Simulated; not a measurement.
C3H12AlN, triplet, geometry from GFN2-xTB (such geometries of metal compounds can be far from the true shape) (a higher spin typed on purpose: for a closed-shell molecule this is an excited state); BLYP/6-31G* in the program.

The program was given this input:
Input:
```yaml
crystal:
  periodic: [false, false, false]
  atoms:
    - {symbol: Al, position_ang: [0.81356626, 1.36163868, 0.78662404]}
    - {symbol: H, position_ang: [2.21764177, 0.67308029, 0.37485736]}
    - {symbol: H, position_ang: [-0.51716751, 1.22694123, 1.99883333]}
    - {symbol: H, position_ang: [0.90272358, 0.52152248, 2.27199629]}
    - {symbol: C, position_ang: [0.30701776, -0.29210610, -1.58312928]}
    - {symbol: N, position_ang: [-0.22216297, -0.29253438, -0.23009154]}
    - {symbol: C, position_ang: [-1.66044059, -0.09487296, -0.26399794]}
    - {symbol: C, position_ang: [0.10593015, -1.54259734, 0.42991302]}
    - {symbol: H, position_ang: [-0.11512304, -1.10272099, -2.18760537]}
    - {symbol: H, position_ang: [1.38955887, -0.39847419, -1.53894685]}
    - {symbol: H, position_ang: [0.07977545, 0.66413217, -2.05575179]}
    - {symbol: H, position_ang: [-2.04864497, -0.09838585, 0.75317308]}
    - {symbol: H, position_ang: [-2.16599994, -0.87447886, -0.84565974]}
    - {symbol: H, position_ang: [-1.87575582, 0.87779813, -0.70786795]}
    - {symbol: H, position_ang: [-0.27655174, -2.40925879, -0.12169005]}
    - {symbol: H, position_ang: [1.18913326, -1.61606145, 0.51350198]}
    - {symbol: H, position_ang: [-0.31585418, -1.54019797, 1.43297298]}
basis:
  gaussian:
    orbitals: 6-31G*
hamiltonian:
  xc: blyp
magnetization: {spin_polarized: true, initial_magnetization: 2}
```

Q: What does the program print? Leave out banner, timings and long lists.

A: 
```
Functional definition: BLYP
1429 factors; their error is unknown
mean field evaluation 1: about -11375.8530 eV, gradient 4.5e1 eV
mean field evaluation 2: about -11352.4869 eV, gradient 7.9e1 eV
mean field evaluation 4: about -11385.8206 eV, gradient 4.3e0 eV
mean field evaluation 8: about -11385.9209 eV, gradient 3.1e-1 eV
mean field evaluation 16: about -11385.8329 eV, gradient 5.7e-4 eV
mean field -11385.83293197 eV, -418.4216426553 hartree, gradient 6.1e-5 eV, S^2 2.004437; 0 other end points of the search recorded, 0 dependent functions left out
reference -11385.83329404 eV, -418.4216559608 hartree; 26, 24 occupied and 77, 79 virtual orbitals, 1429 factors
Total energy: -11385.83329404 eV, -418.4216559608 hartree
```
